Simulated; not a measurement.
Species: S. Configuration: [Ne] 3s2 3p2 4f2 (not the ground configuration).

All-electron calculation, Dirac Kohn-Sham, RPBE, spin-unpolarised, spherical densities, point nucleus; open shells are shared between the two j in proportion to 2j + 1. Program: a radial shooting solver on a logarithmic mesh with Libxc functionals.

Energy parts (eV):
part                      energy
total                 -10833.455
kinetic                10882.626
electron-nucleus      -25574.892
Hartree                 4539.916
exchange-correlation    -681.104

Orbitals (lengths in bohr, moments of r in powers of bohr; r(90%) holds 90 % of the orbital's charge):
1s1/2: occ. 2; eigenvalue (eV) -2426.947; r(90%) 0.173
2s1/2: occ. 2; eigenvalue (eV) -231.7342; r(90%) 0.749
2p1/2: occ. 2; eigenvalue (eV) -177.2354; r(90%) 0.732
2p3/2: occ. 4; eigenvalue (eV) -175.9694; r(90%) 0.736
3s1/2: occ. 2; eigenvalue (eV) -33.5216; r(90%) 2.35
3p1/2: occ. 0.666667; eigenvalue (eV) -22.1787; r(90%) 2.70
3p3/2: occ. 1.33333; eigenvalue (eV) -22.0651; r(90%) 2.71
3d3/2: occ. 0; eigenvalue (eV) -7.3226; r(90%) 4.06
3d5/2: occ. 0; eigenvalue (eV) -7.3182; r(90%) 4.06
4s1/2: occ. 0; eigenvalue (eV) -6.5918; r(90%) 6.21
4p1/2: occ. 0; eigenvalue (eV) -4.2343; r(90%) 7.72
4p3/2: occ. 0; eigenvalue (eV) -4.2184; r(90%) 7.75
4f5/2: occ. 0.857143; eigenvalue (eV) -0.6266; r(90%) 15.5
4f7/2: occ. 1.14286; eigenvalue (eV) -0.6266; r(90%) 15.5

The highest occupied level is 4f7/2 at -0.627 eV. The configuration is held as typed, so some empty levels lie below it. Summed over all electrons, <r^2> = 266.7 bohr^2, which gives a Langevin (diamagnetic) susceptibility term of -211 x 10^-6 cm^3/mol. The density falls to 0.001 e/bohr^3 at r = 3.46 bohr.

Run time: the calculation behind this took 0.13 s of wall time on one thread of Arm Neoverse V2. The host was shared, so the time is rough.
